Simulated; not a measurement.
The numbers below are computed, except where a source is named.
The indium ion In6+, configuration [Kr] 4d7. Level of theory: scalar-relativistic Kohn-Sham, TASK exchange with Perdew-Wang LDA correlation, spin-unpolarised, spherical densities, finite nucleus; meta-GGA in the generalised Kohn-Sham scheme; Fermi nuclear charge, rms radius 4.6156 fm (a radial shooting solver on a logarithmic mesh with Libxc functionals).

Local quantities along the radius. ELF = 1/(1 + alpha^2) is the electron localisation function; alpha = (tau - tau_W)/tau_unif compares the Pauli kinetic energy density with that of the uniform gas; s = |grad rho|/(2 (3 pi^2)^(1/3) rho^(4/3)) is the reduced gradient; r v_xc is r times the local exchange-correlation potential (hartree bohr, multiplicative part alone); 4 pi r^2 rho is in e/bohr. tau is taken from the large components.

r (bohr)	ELF	alpha	s	r v_xc	4 pi r^2 rho
0.002365	0.999	0.02464	0.5559	-0.2347	6.338
0.003129	0.999	0.02682	0.5258	-0.2601	9.918
0.00414	0.999	0.03047	0.5096	-0.2923	15.15
0.005477	0.999	0.03649	0.5060	-0.3298	22.41
0.007247	0.998	0.04669	0.5152	-0.3692	31.80
0.009589	0.996	0.06492	0.5385	-0.4052	42.69
0.01269	0.990	0.1002	0.5777	-0.4376	53.39
0.01679	0.970	0.1754	0.6341	-0.5078	61.05
0.02204	0.895	0.3428	0.6980	-0.6922	62.95
0.02916	0.650	0.7330	0.7307	-0.7337	59.12
0.03858	0.361	1.330	0.6231	-0.6291	54.63
0.05104	0.348	1.367	0.3810	-0.7794	57.83
0.06753	0.591	0.8327	0.2842	-0.9422	70.59
0.08936	0.754	0.5707	0.3716	-1.067	80.31
0.1182	0.657	0.7226	0.5100	-1.184	72.58
0.1564	0.346	1.375	0.4765	-1.051	57.05
0.207	0.417	1.182	0.2292	-1.263	57.74
0.2739	0.724	0.6173	0.2927	-1.452	65.60
0.3624	0.730	0.6078	0.5529	-1.555	50.56
0.4794	0.285	1.582	0.7405	-1.005	25.16
0.6344	0.320	1.456	0.2507	-1.297	19.05
0.8394	0.756	0.5683	0.3508	-1.487	20.77
1.111	0.716	0.6299	0.7098	-1.575	13.53
1.469	0.388	1.255	1.387	-1.111	4.649
1.944	0.060	3.958	3.122	0.1963	0.7973
2.572	0.003	19.08	8.636	-0.1703	0.06370
3.404	0.000	166.5	34.18	-0.1097	0.001874

On this mesh the ELF has minima near r = 0.045, 0.18, 0.55 bohr, which separate the shells, and maxima near 0.089 (0.75), 0.32 (0.77), 0.96 (0.77).

Run time: the run behind this took 0.1 s on one thread (processor not recorded).
